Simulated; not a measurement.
Values are calculated unless marked as measured or tabulated.
Dy3+, configuration [Xe] 4f9. Level of theory: scalar-relativistic Kohn-Sham, r2SCAN, spin-polarised, spherical densities, finite nucleus; open shells are filled with parallel spins first (spin-orbit coupling, left out, can overturn this in heavy ions); meta-GGA in the generalised Kohn-Sham scheme; Fermi nuclear charge, rms radius 5.2218 fm (a radial shooting solver on a logarithmic mesh with Libxc functionals).

Radial electron density D(r) = 4 pi r^2 rho(r):

```
   r/bohr * D(r) (the largest magnitude, 118, reaches the edge; | marks zero)
 0.001169 |  *
 0.001572 |   *
 0.002096 |      *
 0.002796 |         *
 0.003729 |              *
 0.005014 |                     *
 0.006688 |                            *
  0.00892 |                                   *
   0.0119 |                                       *
  0.01599 |                                        *
  0.02133 |                                     *
  0.02845 |                                    *
  0.03795 |                                        *
  0.05102 |                                                  *
  0.06805 |                                                      *
  0.09076 |                                              *
   0.1211 |                                        *
   0.1628 |                                               *
   0.2171 |                                            *
   0.2895 |                          *
   0.3862 |                     *
   0.5192 |                        *
   0.6925 |                *
   0.9236 |        *
    1.232 |     *
    1.656 |  *
    2.209 |*
    2.946 *
    3.929 *
    5.283 *
```

D(r) has 4 maxima, at r = 0.0145, 0.0649, 0.182, 0.495 bohr, and minima at 0.0278, 0.119, 0.354 bohr, inside which lie 1.92, 11.15, 29.44 electrons.

Timing: the calculation behind this took 0.33 s (wall time) on one thread (processor not recorded).
